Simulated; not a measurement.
The numbers below are computed, except where a source is named.
All-electron atom: Hs3+ in [Rn] 5f14 6d4.5 7s0.5 (fractional occupations, a model configuration). Code: a radial shooting solver on a logarithmic mesh with Libxc functionals. Model: scalar-relativistic Kohn-Sham, exchange-only B88, spin-polarised, spherical densities, finite nucleus; open shells are filled with parallel spins first (spin-orbit coupling, left out, can overturn this in heavy ions); Fermi nuclear charge, rms radius 5.97 fm (estimated from 0.836 A^(1/3) + 0.57 fm).

Unscreened Slater integrals over Kohn-Sham orbitals (eV). They are taken over the spin-up orbitals.

F0(7s,7s): 10.291
F0(7s,6d): 11.384
G2(7s,6d): 4.1601
F0(7s,5f): 13.002
G3(7s,5f): 0.67227
F0(7s,6p): 12.297
G1(7s,6p): 1.5546
F0(6d,6d): 13.432
F2(6d,6d): 7.2427
F4(6d,6d): 4.8697
F0(6d,5f): 16.678
F2(6d,5f): 5.0134
F4(6d,5f): 2.5121
G1(6d,5f): 1.8995
G3(6d,5f): 1.6401
G5(6d,5f): 1.3027
F0(6d,6p): 15.375
F2(6d,6p): 7.5569
G1(6d,6p): 8.4313
G3(6d,6p): 5.3187
F0(5f,5f): 30.631
F2(5f,5f): 15.503
F4(5f,5f): 10.278
F6(5f,5f): 7.6138
F0(5f,6p): 22.159
F2(5f,6p): 9.0765
G2(5f,6p): 4.7326
G4(5f,6p): 3.6909
F0(6p,6p): 18.982
F2(6p,6p): 10.422

Derived for the open shells (J is the average intra-shell exchange parameter used in DFT+U). 6d: Racah B = F2/49 - 5 F4/441 = 0.09260 eV, C = 35 F4/441 = 0.3865 eV, C/B = 4.17, F4/F2 = 0.672, J = (F2 + F4)/14 = 0.8652 eV.

Timing: the run behind this took 0.47 s on one thread (processor not recorded).
